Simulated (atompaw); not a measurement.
**Rh: PAW (atompaw) pseudisation with PBE, scalar-relativistic reference atom.**

Rh, PAW, made with atompaw 4.2.0.5 (PBE, scalar-relativistic). Core [Kr], reference 4d7 5s0 5p0 (charge +2). Waves: 5s (bound, empty): rc 1.90 bohr; 5s channel at 0.45 Ry: rc 3.00 bohr; 5p (bound, empty): rc 3.00 bohr; 5p channel at 3.8 Ry: rc 3.00 bohr; 4d (bound): rc 1.75 bohr; 4d channel at -1.35 Ry: rc 3.00 bohr; 4f channel at 0.4 Ry: rc 3.00 bohr; 4f channel at 1.7 Ry: rc 3.00 bohr. Local part: vpsmatchnc scheme with l = 4 at 0 Ry, radius 2.05 bohr. Core correction: smooth core density matched at 2.40 bohr. Augmentation charge: besselshape compensation charge, radius 2.25 bohr; PAW radius 3.00 bohr; waves and projectors: custom polynom2 7 10 vanderbiltortho.

All-electron outer shells of the reference configuration (PBE, scalar-relativistic, ld1.x):

```csv
shell,level (eV),outermost node (bohr),outermost maximum (bohr)
4p,-71.24,0.47,0.94
4d,-25.74,0.46,1.13
5s,-19.67,1.17,2.35
5p,-13.78,1.31,2.84
```

Q: Is a potential produced?

A: No. atompaw 4.2.0.5 stopped with "atompaw: The overlap operator has at least one negative eigenvalue!": the overlap operator built from these waves and projectors is not positive definite.

Time and hardware: the atompaw run behind this lasted 1.2 s of wall time on one thread (processor not recorded).
